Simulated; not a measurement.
Reaction (ligand exchange at a P–N bond): `PN1C[SiH2]1` + `N=C=O` → `O=C=NP` + `C1N[SiH2]1`

Computed with an electronic-structure code on PBE0-D4/def2-TZVP structures; ΔE is electronic, products minus reactants. CBS: MP2 limit from def2 TZ/QZ plus the TZ coupled-cluster correction, frozen cores. This one scheme is used for every species. DFT in def2-TZVPP. B3LYP here is the variant with VWN-RPA as its local correlation; programs differ in this. HSE06 is defined as in plane-wave codes. Each species was taken in one conformer, which may not be the lowest.

`PN1C[SiH2]1`:

Cartesian coordinates in Å:
```
P 0.973 1.733 0.064
N 0.143 0.311 0.435
C 0.183 -1.023 -0.212
Si -1.402 -0.405 0.484
H 1.063 1.636 -1.363
H 2.312 1.273 0.230
H 0.802 -1.761 0.295
H 0.319 -1.017 -1.295
H -1.935 -0.817 1.801
H -2.457 0.071 -0.440
```

`N=C=O`:

```xyz
4

N     0.138    0.746    0.101
C     0.063   -0.458    0.169
O     0.067   -1.604    0.352
H    -0.267    1.315   -0.621
```

`O=C=NP`:

Cartesian coordinates in Å:
```
O 0.382 0.326 2.665
C 0.152 0.193 1.531
N -0.178 0.066 0.386
P 0.439 -0.195 -1.178
H -0.313 0.815 -1.837
H -0.482 -1.205 -1.566
```

`C1N[SiH2]1`:

```xyz
8

C     0.895    0.185   -0.232
N     0.115   -1.051    0.075
Si   -0.802    0.366    0.427
H     1.791    0.305    0.372
H     1.053    0.426   -1.282
H    -0.061   -1.668   -0.704
H    -1.859    0.827   -0.503
H    -1.132    0.609    1.847
```

```json
{"level": "PBE-D4", "ΔE (kJ/mol)": "5.9", "difference from CCSD(T)/CBS": "-1.8"}
{"level": "BLYP-D4", "ΔE (kJ/mol)": "7.4", "difference from CCSD(T)/CBS": "-0.3"}
{"level": "B97M-V", "ΔE (kJ/mol)": "6.1", "difference from CCSD(T)/CBS": "-1.6"}
{"level": "PBE0-D4", "ΔE (kJ/mol)": "6.5", "difference from CCSD(T)/CBS": "-1.2"}
{"level": "B3LYP-D4", "ΔE (kJ/mol)": "7.3", "difference from CCSD(T)/CBS": "-0.4"}
{"level": "r2SCANh-D4", "ΔE (kJ/mol)": "6.2", "difference from CCSD(T)/CBS": "-1.5"}
{"level": "r2SCAN0-D4", "ΔE (kJ/mol)": "6.5", "difference from CCSD(T)/CBS": "-1.2"}
{"level": "HSE06-D4", "ΔE (kJ/mol)": "6.4", "difference from CCSD(T)/CBS": "-1.3"}
{"level": "BHLYP-D4", "ΔE (kJ/mol)": "8.2", "difference from CCSD(T)/CBS": "0.5"}
{"level": "CAM-B3LYP-D4", "ΔE (kJ/mol)": "6.7", "difference from CCSD(T)/CBS": "-1.0"}
{"level": "ωB97X-V", "ΔE (kJ/mol)": "6.4", "difference from CCSD(T)/CBS": "-1.3"}
{"level": "ωB97M-V", "ΔE (kJ/mol)": "6.7", "difference from CCSD(T)/CBS": "-1.0"}
{"level": "B2PLYP", "ΔE (kJ/mol)": "4.4", "difference from CCSD(T)/CBS": "-3.3"}
{"level": "PBE-QIDH", "ΔE (kJ/mol)": "6.6", "difference from CCSD(T)/CBS": "-1.1"}
{"level": "PBE", "ΔE (kJ/mol)": "2.0", "difference from CCSD(T)/CBS": "-5.7"}
{"level": "revPBE", "ΔE (kJ/mol)": "0.2", "difference from CCSD(T)/CBS": "-7.5"}
{"level": "BLYP", "ΔE (kJ/mol)": "-0.4", "difference from CCSD(T)/CBS": "-8.1"}
{"level": "r2SCAN", "ΔE (kJ/mol)": "4.9", "difference from CCSD(T)/CBS": "-2.8"}
{"level": "PBE0", "ΔE (kJ/mol)": "3.1", "difference from CCSD(T)/CBS": "-4.6"}
{"level": "B3LYP", "ΔE (kJ/mol)": "1.0", "difference from CCSD(T)/CBS": "-6.7"}
{"level": "r2SCANh", "ΔE (kJ/mol)": "5.1", "difference from CCSD(T)/CBS": "-2.6"}
{"level": "HSE06", "ΔE (kJ/mol)": "3.1", "difference from CCSD(T)/CBS": "-4.6"}
{"level": "BHLYP", "ΔE (kJ/mol)": "2.4", "difference from CCSD(T)/CBS": "-5.3"}
{"level": "CAM-B3LYP", "ΔE (kJ/mol)": "3.1", "difference from CCSD(T)/CBS": "-4.6"}
{"level": "LC-ωPBE", "ΔE (kJ/mol)": "4.3", "difference from CCSD(T)/CBS": "-3.4"}
{"level": "RPA@PBE/def2-TZVPP", "ΔE (kJ/mol)": "6.3", "difference from CCSD(T)/CBS": "-1.4"}
{"level": "HF/def2-SVP", "ΔE (kJ/mol)": "4.0", "difference from CCSD(T)/CBS": "-3.7"}
{"level": "MP2/def2-SVP", "ΔE (kJ/mol)": "9.2", "difference from CCSD(T)/CBS": "1.5"}
{"level": "CCSD/def2-SVP", "ΔE (kJ/mol)": "6.7", "difference from CCSD(T)/CBS": "-1.0"}
{"level": "CCSD(T)/def2-SVP", "ΔE (kJ/mol)": "7.4", "difference from CCSD(T)/CBS": "-0.3"}
{"level": "HF/def2-TZVPP", "ΔE (kJ/mol)": "2.7", "difference from CCSD(T)/CBS": "-5.0"}
{"level": "MP2/def2-TZVPP", "ΔE (kJ/mol)": "8.9", "difference from CCSD(T)/CBS": "1.2"}
{"level": "SCS-MP2/def2-TZVPP", "ΔE (kJ/mol)": "6.8", "difference from CCSD(T)/CBS": "-0.9"}
{"level": "CCSD/def2-TZVPP", "ΔE (kJ/mol)": "6.5", "difference from CCSD(T)/CBS": "-1.2"}
{"level": "CCSD(T)/def2-TZVPP", "ΔE (kJ/mol)": "7.2", "difference from CCSD(T)/CBS": "-0.5"}
{"level": "HF/def2-QZVPP", "ΔE (kJ/mol)": "3.0", "difference from CCSD(T)/CBS": "-4.7"}
{"level": "SCS-MP2/def2-QZVPP", "ΔE (kJ/mol)": "7.2", "difference from CCSD(T)/CBS": "-0.5"}
{"level": "HF/CBS(def2)", "ΔE (kJ/mol)": "3.1", "difference from CCSD(T)/CBS": "-4.6"}
{"level": "MP2/CBS(def2)", "ΔE (kJ/mol)": "9.5", "difference from CCSD(T)/CBS": "1.8"}
{"level": "CCSD/CBS(def2)", "ΔE (kJ/mol)": "7.0", "difference from CCSD(T)/CBS": "-0.7"}
{"level": "CCSD(T)/CBS", "ΔE (kJ/mol)": "7.7", "difference from CCSD(T)/CBS": "0"}
```

Question: What do rigid-rotor, harmonic-oscillator terms from PBE0-D4/def2-TZVP frequencies (298.15 K, 1 bar) make of the CCSD(T)/CBS value? (Estimate.)

Answer: The calculation gave: ΔZPE = +3.8 kJ/mol, ΔH = +10.9 kJ/mol, ΔS = 10 J/(mol·K), ΔG = +7.8 kJ/mol.

Largest T1 diagnostic among the species: 0.018.

The D4 term adds +6.3 kJ/mol with B3LYP and +3.5 kJ/mol with PBE0; it sums over pairs of atoms, weighted by their polarisabilities, and B3LYP, whose exchange is more repulsive, gets the larger term. Leaving LDA and LC-ωPBE aside and taking each functional with its dispersion term where it has one, the values spread over 3.8 kJ/mol, from B2PLYP to BHLYP-D4. LDA lies +4.5 kJ/mol from PBE without D4.

CCSD(T)/CBS has its own doubt, a few kJ/mol and more with outer-core shells, so smaller differences from it don't rank the levels.

Wall-clock times of runs on species here (4 to 10 atoms): CCSD(T)/def2-SVP single point (4 runs), 0.55 to 4 s each; LC-wPBE/def2-TZVPP single point (3 runs), 1.8 to 4 s each; B3LYP-D4/def2-TZVPP single point (4 runs), 1.5 to 7 s each; wB97X-V/def2-TZVPP single point (4 runs), 3.2 to 12 s each; PBE0-D4/def2-TZVP relaxation (4 runs), 13 to 45 s each; PBE0-D4/def2-TZVP vibrational analysis (4 runs), 16 s to 3.1 min each. They ran on 2 threads of Arm Neoverse V1 (where recorded). Some hosts were shared, so the times are rough. The program was a development build.
